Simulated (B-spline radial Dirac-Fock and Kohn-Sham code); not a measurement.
**Auger decay of the N4 hole in No⁵⁺**

System: nobelium as No⁵⁺ in the configuration 1s2 2s2 2p6 3s2 3p6 3d10 4s2 4p6 4d10 4f14 5s2 5p6 5d10 5f11 6s2 6p6.

Calculated with an atomic code on a B-spline grid, using one-electron (LDA, Dirac) transition rates at Dirac-Fock energies. Kinetic energies are configuration averages from the vacuum level; the two-hole energies are estimated from single-hole states.

```csv
transition,kinetic energy (eV),width (meV),share (%)
N4-N6O3,–,896,16.1
N4-N6O4,–,907,16.3
N4-N6O5,–,943,17.0
N4-N7O4,–,949,17.1
N4-N6P1,–,188,3.4
N4-N6P2,–,154,2.8
N4-N6P3,–,145,2.6
N4-O3O4,585.9,128,2.3
N4-O4O5,734.2,168,3.0
N4-O4O7,886.0,115,2.1
```

A dash stands for an energy that rests on an unreliable hole state.

Coster-Kronig rates are the weakest part of this model and often come out 1.5 to 2.5 times too large. The listed channels hold 83 % of the non-radiative rate. Summed by principal shells, of 5.55 eV in all: NNO 73.3 %, NOO 16.1 %, NNP 9.3 %, NOP 1.2 %.
